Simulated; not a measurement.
Values are calculated unless marked as measured or tabulated.
The francium ion Fr4+, [Hg] 6p3. Code: a radial shooting solver on a logarithmic mesh with Libxc functionals. Model: non-relativistic Kohn-Sham, r2SCAN, spin-polarised, spherical densities, point nucleus; meta-GGA in the generalised Kohn-Sham scheme. Every spin shell is full or empty, so the densities are truly spherical. Functionals are evaluated on that one density, not self-consistently. Rank these exchange functionals by their error against the exact value of the orbitals, and give that value: LDA, B88, revPBE, PW86, AM05, SOGGA, G96, EV93, APBE, revTPSS, MS2, Tao-Mo, MVS.

Answer. Exact: -393.317 hartree. From best to worst, with 100 (|E| - |E exact|)/|E exact| (equal figures are ties): B88 +0.01, MVS +0.05, APBE +0.18, revPBE -0.30, G96 +0.42, PW86 -0.46, EV93 -0.57, MS2 -0.71, Tao-Mo -0.87, revTPSS -0.94, SOGGA -1.80, AM05 -3.53, LDA -3.72.

Timing: the run behind this took 0.4 s on one thread (processor not recorded).
